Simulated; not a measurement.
Isolated molecules relaxed with PBE0-D4/def2-TZVP; ΔE leaves out vibrations. CCSD(T)/CBS adds triple-zeta CCSD(T) − MP2 to the extrapolated MP2 energy (def2 sets, frozen cores). This one scheme is used for every species. Functionals use def2-TZVPP. B3LYP here is the variant with VWN-RPA as its local correlation; programs differ in this. For Ga outer-core shells are correlated without core-valence functions, which leaves a few kJ/mol of doubt a bond. Scalar relativity is left out up to krypton. Each species was taken in one conformer, which may not be the lowest.

`C[S][GaH][Cl]` + `N=C=O` → `O=C=[N][GaH][Cl]` + CH₃SH  (ligand exchange at a Ga–S bond)

CCSD(T)/CBS gives +2.8 kcal/mol.

(1) Another level gave +0.9 kcal/mol. Which?
A. PBE-D4/def2-TZVPP
B. B3LYP-D4/def2-TZVPP
C. revPBE/def2-TZVPP
D. RPA@PBE/def2-TZVPP

Largest T1 diagnostic among the species: 0.018.

Answers

(1) D. RPA@PBE/def2-TZVPP 0.9, B3LYP-D4 3.3, revPBE 4.4, PBE-D4 5.8 kcal/mol.

From r2SCAN to r2SCAN0 (25 % exact exchange), in def2-TZVPP and without D4, ΔE moves by −1.0 kcal/mol. The D4 term adds +1.1 kcal/mol with B3LYP and +0.6 kcal/mol with PBE0; it sums over pairs of atoms, weighted by their polarisabilities, and B3LYP, whose exchange is more repulsive, gets the larger term. Leaving LDA and LC-ωPBE aside and taking each functional with its dispersion term where it has one, the values, not all of them listed here, spread over 4.1 kcal/mol, from BHLYP-D4 to PBE-D4. LDA lies +1.3 kcal/mol from PBE without D4.

CCSD(T)/CBS has its own doubt, a few kJ/mol and more with outer-core shells, so smaller differences from it don't rank the levels.

Wall times of runs on species here (4 to 8 atoms): LC-wPBE/def2-TZVPP single point (2 runs), 0.4 to 2.7 s each on 4 threads; PBE0-D4/def2-TZVPP single point (4 runs), 0.35 to 3.7 s each on 2 to 4 threads; PBE0-D4/def2-TZVP relaxation (4 runs), 2.7 to 51 s each on 2 to 4 threads; PBE0-D4/def2-TZVP vibrational analysis (4 runs), 7.5 s to 2.1 min each on 2 to 4 threads. The processor was Intel Xeon 6975P-C (where recorded). Some hosts were shared, and the program was a development build.
